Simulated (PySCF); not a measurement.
## Ionisation energy of Cf⁶¹⁺ by level of theory

Cf⁶¹⁺ [Kr] 4d1 [4d3/2^1, M_J = 3/2] → Cf⁶²⁺ [Kr], as a difference of total energies. Computed with PySCF 2.14 in an uncontracted even-tempered set (16 s from 11 bohr⁻², ratio 2.8; 14 p from 14 bohr⁻², ratio 2.8; 9 d from 14 bohr⁻², ratio 2.8; 3 f from 51 bohr⁻², ratio 3), with the two-component X2C-1e Hamiltonian. Correlated levels: [Ar] 3d10 frozen; the 90 highest virtual spinors dropped. "Screened" scales the spin-orbit matrix elements by Boettger's factors to mimic the two-electron term; Breit and QED terms are absent.

```csv
method,ionisation energy (eV)
GHF (spin-free),3947.1
GMP2 (spin-free),3946.8
GHF (screened spin-orbit),3996.9
GMP2 (screened spin-orbit),3996.8
```

Breit and QED terms and the two-electron picture change are absent.

The spin-free rows lack the spin-orbit shift.

For comparison: 3998 ± 12 eV (theoretical estimate listed by NIST; NIST Atomic Spectra Database, ionization energies).
